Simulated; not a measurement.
The same redistribution along the group B, Al, Ga.

Computed with an electronic-structure code on PBE0-D4/def2-TZVP structures; ΔE is electronic, products minus reactants. CCSD(T)/CBS adds triple-zeta CCSD(T) − MP2 to the extrapolated MP2 energy (def2 sets, frozen cores). Double bonds are as drawn, so ΔE can hold a change between cis and trans. DFT in def2-TZVPP. For Ga outer-core shells are correlated without core-valence functions, which leaves a few kJ/mol of doubt a bond. Scalar relativity is left out up to krypton. Each species was taken in one conformer, which may not be the lowest. Close contacts that the SMILES don't draw, and that count in the energies: S···Ga 2.84 Å in `[CH3][GaH][SiH2]S`.

```csv
reaction,ωB97X-V (kJ/mol)
`CB[SiH2]S` + `C/N=C\[SiH3]` → `C/N=C\[SiH2]S` + `CB[SiH3]`,2
`[CH3][AlH][SiH2]S` + `C/N=C\[SiH3]` → `C/N=C\[SiH2]S` + `[CH3][AlH][SiH3]`,-3
`[CH3][GaH][SiH2]S` + `C/N=C\[SiH3]` → `C/N=C\[SiH2]S` + `[CH3][GaH][SiH3]`,-9
```

Q: Give the CCSD(T)/CBS values in the same order. (An estimate is asked.)

A: the program gave: 2, -2, -4 kJ/mol.

Largest T1 diagnostic: 0.013, for `[CH3][GaH][SiH2]S`.

Wall-clock times of runs on species here (10 to 12 atoms): PBE0-D4/def2-TZVPP single point (8 runs), 2.9 to 4.9 s each on 2 to 4 threads; PBE0-D4/def2-TZVP vibrational analysis (5 runs), 1.8 to 3.1 min each on 2 threads. They ran on various Arm Neoverse and Intel Xeon processors (where recorded). Some hosts were shared with other jobs. The program was a development build.
